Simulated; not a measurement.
Relaxation of C2H7Si2 (charge -1) (drawn as C/[Si-]=[SiH]/C). Method: PBE-D3(BJ)/def2-TZVPD, restricted.

Input:
```yaml
crystal:
  periodic: [false, false, false]
  atoms:
    - { symbol: Si, position_ang: [0.7789, -0.3074, -0.1909] }
    - { symbol: Si, position_ang: [-0.925, 0.6197, 0.3973] }
    - { symbol: C, position_ang: [-2.5816, -0.0792, -0.103] }
    - { symbol: C, position_ang: [2.4404, 0.3843, 0.3047] }
    - { symbol: H, position_ang: [0.7054, -1.5266, -1.0091] }
    - { symbol: H, position_ang: [-2.683, -1.1097, 0.295] }
    - { symbol: H, position_ang: [-2.6538, -0.1016, -1.2098] }
    - { symbol: H, position_ang: [-3.3911, 0.558, 0.3082] }
    - { symbol: H, position_ang: [2.9924, -0.3726, 0.8987] }
    - { symbol: H, position_ang: [2.296, 1.2995, 0.9151] }
    - { symbol: H, position_ang: [3.0215, 0.6356, -0.6061] }
basis:
  gaussian: { orbitals: def2-TZVPD }
hamiltonian:
  xc: pbe
  dispersion: d3bj
total_charge: -1
magnetization:
  spin_polarized: false
relax:
  f_tol: 0.004
  max_steps: 150
  escape_saddle: false
```

Output:

```
[...]
integrals: 0.15 GiB planned
1255 factors; their error is unknown
mean field: 1.05 GiB planned
mean field evaluation 1: about -17922.7646 eV, gradient 6.2e1 eV
mean field evaluation 2: about -17900.8133 eV, gradient 9.9e1 eV
mean field evaluation 4: about -17931.4063 eV, gradient 1.6e1 eV
mean field evaluation 8: about -17932.3792 eV, gradient 8.5e-2 eV
mean field evaluation 16: about -17932.3464 eV, gradient 3.0e-4 eV
mean field -17932.34642297 eV, -659.0015760631 hartree, gradient 4.6e-5 eV, S^2 0.000000; 0 other end points of the search recorded, 0 dependent functions left out
the calculation of the forces begins
reference -17932.34648127 eV, -659.0015782058 hartree; 24, 24 occupied and 199, 199 virtual orbitals, 1255 factors
relax step   1: F+E_penalty+E_count = -17932.60567764 eV  Δ(F+E_penalty+E_count) = +0.000e0 eV  max|allowed force component| = 3.133e0 eV/Å  Δτ_max = 0.0000 Å  (31 SCF iters, accepted)
these checks for a lower state are left out or cut short: starts, cluster_reference, orbital_swaps, neighbouring_geometries, increment
integrals: 0.15 GiB planned
1255 factors; their error is unknown
mean field: 1.05 GiB planned
mean field -17932.96379714 eV, -659.0242641454 hartree, gradient 1.1e-5 eV, S^2 0.000000; 0 other end points of the search recorded, 0 dependent functions left out
the calculation of the forces begins
reference -17932.96385636 eV, -659.0242663217 hartree; 24, 24 occupied and 199, 199 virtual orbitals, 1255 factors
relax step   2: F+E_penalty+E_count = -17933.22005482 eV  Δ(F+E_penalty+E_count) = -6.144e-1 eV  max|allowed force component| = 8.955e-1 eV/Å  Δτ_max = 0.1948 Å  (39 SCF iters, accepted)
these checks for a lower state are left out or cut short: starts, cluster_reference, orbital_swaps, neighbouring_geometries, increment
integrals: 0.15 GiB planned
1255 factors; their error is unknown
mean field: 1.05 GiB planned
mean field evaluation 32: about -17933.0954 eV, gradient 1.5e-5 eV
mean field -17933.09542745 eV, -659.0291014700 hartree, gradient 1.5e-5 eV, S^2 0.000000; 0 other end points of the search recorded, 0 dependent functions left out
the calculation of the forces begins
reference -17933.09548699 eV, -659.0291036581 hartree; 24, 24 occupied and 199, 199 virtual orbitals, 1255 factors
relax step   3: F+E_penalty+E_count = -17933.35120897 eV  Δ(F+E_penalty+E_count) = -1.312e-1 eV  max|allowed force component| = 3.372e-1 eV/Å  Δτ_max = 0.1974 Å  (33 SCF iters, accepted)
these checks for a lower state are left out or cut short: starts, cluster_reference, orbital_swaps, neighbouring_geometries, increment
integrals: 0.15 GiB planned
1255 factors; their error is unknown
mean field: 1.05 GiB planned
mean field -17933.10394370 eV, -659.0294144366 hartree, gradient 2.6e-5 eV, S^2 0.000000; 0 other end points of the search recorded, 0 dependent functions left out
the calculation of the forces begins
reference -17933.10400307 eV, -659.0294166184 hartree; 24, 24 occupied and 199, 199 virtual orbitals, 1255 factors
relax step   4: F+E_penalty+E_count = -17933.35860899 eV  Δ(F+E_penalty+E_count) = -7.400e-3 eV  max|allowed force component| = 9.957e-2 eV/Å  Δτ_max = 0.0537 Å  (33 SCF iters, accepted)
these checks for a lower state are left out or cut short: starts, cluster_reference, orbital_swaps, neighbouring_geometries, increment
integrals: 0.15 GiB planned
1255 factors; their error is unknown
mean field: 1.05 GiB planned
mean field -17933.10642772 eV, -659.0295057225 hartree, gradient 1.4e-5 eV, S^2 0.000000; 0 other end points of the search recorded, 0 dependent functions left out
the calculation of the forces begins
reference -17933.10648700 eV, -659.0295079012 hartree; 24, 24 occupied and 199, 199 virtual orbitals, 1255 factors
relax step   5: F+E_penalty+E_count = -17933.36153448 eV  Δ(F+E_penalty+E_count) = -2.925e-3 eV  max|allowed force component| = 4.770e-2 eV/Å  Δτ_max = 0.0560 Å  (34 SCF iters, accepted)
these checks for a lower state are left out or cut short: starts, cluster_reference, orbital_swaps, neighbouring_geometries, increment
integrals: 0.15 GiB planned
1255 factors; their error is unknown
mean field: 1.05 GiB planned
mean field -17933.10691162 eV, -659.0295235056 hartree, gradient 1.3e-5 eV, S^2 0.000000; 0 other end points of the search recorded, 0 dependent functions left out
the calculation of the forces begins
reference -17933.10697090 eV, -659.0295256840 hartree; 24, 24 occupied and 199, 199 virtual orbitals, 1255 factors
relax step   6: F+E_penalty+E_count = -17933.36235335 eV  Δ(F+E_penalty+E_count) = -8.189e-4 eV  max|allowed force component| = 3.229e-2 eV/Å  Δτ_max = 0.0271 Å  (34 SCF iters, accepted)
these checks for a lower state are left out or cut short: starts, cluster_reference, orbital_swaps, neighbouring_geometries, increment
integrals: 0.15 GiB planned
1255 factors; their error is unknown
mean field: 1.04 GiB planned
mean field -17933.10700950 eV, -659.0295271028 hartree, gradient 1.3e-5 eV, S^2 0.000000; 0 other end points of the search recorded, 0 dependent functions left out
the calculation of the forces begins
reference -17933.10706880 eV, -659.0295292819 hartree; 24, 24 occupied and 199, 199 virtual orbitals, 1255 factors
relax step   7: F+E_penalty+E_count = -17933.36257784 eV  Δ(F+E_penalty+E_count) = -2.245e-4 eV  max|allowed force component| = 9.576e-3 eV/Å  Δτ_max = 0.0173 Å  (35 SCF iters, accepted)
these checks for a lower state are left out or cut short: starts, cluster_reference, orbital_swaps, neighbouring_geometries, increment
integrals: 0.15 GiB planned
1255 factors; their error is unknown
mean field: 1.05 GiB planned
mean field evaluation 64: about -17933.1067 eV, gradient 4.1e-1 eV
mean field -17933.10696920 eV, -659.0295256217 hartree, gradient 1.3e-5 eV, S^2 0.000000; 0 other end points of the search recorded, 0 dependent functions left out
the calculation of the forces begins
reference -17933.10702851 eV, -659.0295278012 hartree; 24, 24 occupied and 199, 199 virtual orbitals, 1255 factors
relax step   8: F+E_penalty+E_count = -17933.36259252 eV  Δ(F+E_penalty+E_count) = -1.468e-5 eV  max|allowed force component| = 2.109e-3 eV/Å  Δτ_max = 0.0056 Å  (36 SCF iters, accepted)
integrals: 0.15 GiB planned
1255 factors; their error is unknown
mean field: 1.05 GiB planned
mean field -17933.10696920 eV, -659.0295256217 hartree, gradient 1.3e-5 eV, S^2 0.000000; 1 other end points of the search recorded, 0 dependent functions left out
the calculation of the forces begins
reference -17933.10702851 eV, -659.0295278012 hartree; 24, 24 occupied and 199, 199 virtual orbitals, 1255 factors
Total energy: -17933.36265183 eV, -659.0389217850 hartree
Atom 0 at     0.643856    -0.178651    -0.107350 Å, force     0.002109    -0.000536    -0.000275 eV/Å
Atom 1 at    -1.086424     0.979044     0.635040 Å, force    -0.000669     0.001458     0.001018 eV/Å
Atom 2 at    -2.576767    -0.098524    -0.115816 Å, force    -0.001537    -0.001138    -0.000950 eV/Å
Atom 3 at     2.461852     0.326283     0.266237 Å, force     0.000820     0.000437     0.000295 eV/Å
Atom 4 at     0.727357    -1.447949    -0.956223 Å, force    -0.000323     0.000253     0.000081 eV/Å
Atom 5 at    -2.578391    -1.131983     0.265064 Å, force     0.000105     0.000398     0.000069 eV/Å
Atom 6 at    -2.549126    -0.140538    -1.216080 Å, force     0.000126     0.000103     0.000391 eV/Å
Atom 7 at    -3.534624     0.363935     0.174822 Å, force     0.000779    -0.000016     0.000023 eV/Å
Atom 8 at     3.005677    -0.451808     0.826585 Å, force    -0.000044     0.000083    -0.000646 eV/Å
Atom 9 at     2.452471     1.241095     0.879334 Å, force    -0.001299    -0.000435    -0.000335 eV/Å
Atom 10 at     3.034220     0.539096    -0.651514 Å, force    -0.000066    -0.000606     0.000330 eV/Å
Dipole moment:     0.285828    -0.285059    -0.185451 e Å
```

Vibrations at the relaxed geometry, end of the output:

```
Atom 3 at     2.461852     0.326283     0.266237 Å, force     0.000860     0.000472     0.000321 eV/Å
Atom 4 at     0.727357    -1.447949    -0.956223 Å, force    -0.000336     0.000259     0.000085 eV/Å
Atom 5 at    -2.578391    -1.131983     0.265064 Å, force     0.000098     0.000386     0.000047 eV/Å
Atom 6 at    -2.549126    -0.140538    -1.216080 Å, force     0.000118     0.000078     0.000389 eV/Å
Atom 7 at    -3.534624     0.363935     0.174822 Å, force     0.000778    -0.000016     0.000022 eV/Å
Atom 8 at     3.005677    -0.451808     0.826585 Å, force    -0.000053     0.000080    -0.000653 eV/Å
Atom 9 at     2.452471     1.241095     0.879335 Å, force    -0.001311    -0.000436    -0.000336 eV/Å
Atom 10 at     3.034220     0.539096    -0.651514 Å, force    -0.000074    -0.000613     0.000328 eV/Å
Dipole moment:     0.285830    -0.285060    -0.185451 e Å
Vibrations: -123.45 96.54 100.67 144.60 220.75 305.28 472.19 563.13 604.25 655.71 671.27 735.10 746.37 849.85 1159.09 1187.39 1399.52 1402.08 1407.73 1409.66 1954.99 2936.01 2937.17 2994.47 3003.75 3017.92 3024.21 cm⁻¹, zero-point energy 2.107713 eV
```

Outcome: the intended bonds are there; first-order saddle, 123i cm⁻¹. The symmetry of the start probably held the run here. Following the imaginary mode down leads 0.88 kcal/mol lower, to a minimum (same bonds; Cs). Another start of this set ends 9.30 kcal/mol lower than that end (bonds 4 C–H, 4 C–Si, 3 H–Si; Cs). Bonds are judged by distance (1.2 times the sum of covalent radii, 1.32 for bridging hydrogen, 1.5 where pieces are held stiffly; atoms across a flat four-ring of two O, N, S or halogen bridges, and doubly bridged s-block atoms, are not joined).
